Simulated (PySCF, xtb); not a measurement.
In(H)2(nPr) (C3H9In), SMILES [CH2](CC)[InH2]. Other conformers were not sampled.

Harmonic wavenumbers (cm⁻¹) from GFN2-xTB in xtb at its own minimum, in rising order: 38, 103, 108, 230, 268, 316, 372, 531, 625, 638, 802, 934, 959, 1040, 1092, 1133, 1203, 1263, 1311, 1363, 1412, 1445, 1467, 1475, 1500, 1502, 2894, 2912, 2921, 2934, 3027, 3029, 3032.

### Question
What does PBE-D3(BJ)/def2-SVP in PySCF 2.14.0 give at its own minimum? (An estimate is asked for; the answer gives what the named calculation found.)

### Answer
56, 96, 134, 252, 267, 338, 431, 552, 586, 620, 756, 880, 950, 1014, 1063, 1113, 1178, 1271, 1293, 1342, 1382, 1410, 1417, 1426, 1684, 1693, 2955, 2959, 2961, 2991, 3013, 3047, 3050. Paired by order, the mean absolute difference is 39 cm⁻¹ and the zero-point energies are 62.7 and 63.2 kcal/mol.
